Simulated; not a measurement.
Program: an electronic-structure code.

Input:

```yaml
crystal:
  periodic: [false, false, false]
  atoms:
    - { symbol: B, position_ang: [-0.776132, 0.886228, -1.331179] }
    - { symbol: Ga, position_ang: [-0.286244, 0.19131, 0.571507] }
    - { symbol: "N", position_ang: [1.027171, -1.052678, 0.824556] }
    - { symbol: H, position_ang: [-1.631492, 0.362024, -2.005558] }
    - { symbol: H, position_ang: [-0.250226, 1.861546, -1.814246] }
    - { symbol: H, position_ang: [-0.958444, 0.638118, 1.926195] }
    - { symbol: H, position_ang: [1.289316, -1.410662, 1.737432] }
    - { symbol: H, position_ang: [1.586041, -1.475897, 0.091283] }
basis:
  gaussian: { orbitals: def2-SVP }
hamiltonian:
  xc: b3lyp
  dispersion: d4
neb:
  order_check: false
  images: 5
  f_tol: 0.05
  max_iterations: 8
  initial_path: linear
  final_atoms:
    - { symbol: B, position_ang: [-0.776132, 0.886228, -1.331179] }
    - { symbol: Ga, position_ang: [-0.286244, 0.19131, 0.571507] }
    - { symbol: "N", position_ang: [1.027171, -1.052678, 0.824556] }
    - { symbol: H, position_ang: [-1.631492, 0.362024, -2.005558] }
    - { symbol: H, position_ang: [-0.250226, 1.861546, -1.814246] }
    - { symbol: H, position_ang: [-0.958444, 0.638118, 1.926195] }
    - { symbol: H, position_ang: [1.289316, -1.410662, 1.737432] }
    - { symbol: H, position_ang: [1.586041, -1.475897, 0.091283] }
```

Command:

```bash
$ dft run input.yaml --threads 2 --pin off --max-ram 3072MiB --backend cpu --events-out ev --progress --plain --runs-dir out
```

**Question.** Does this input run?

**Answer.** The program refused the input.

```
Error: invalid value for `neb.final_atoms`: is identical to crystal.atoms — the two endpoints must differ for a path to exist
```

Cost: the B3LYP-D4/def2-SVP path search behind this (8 atoms in its input) lasted 0.03 s of wall time on 2 threads of Arm Neoverse V1. The host was shared, so the time is rough. The program was a development build.
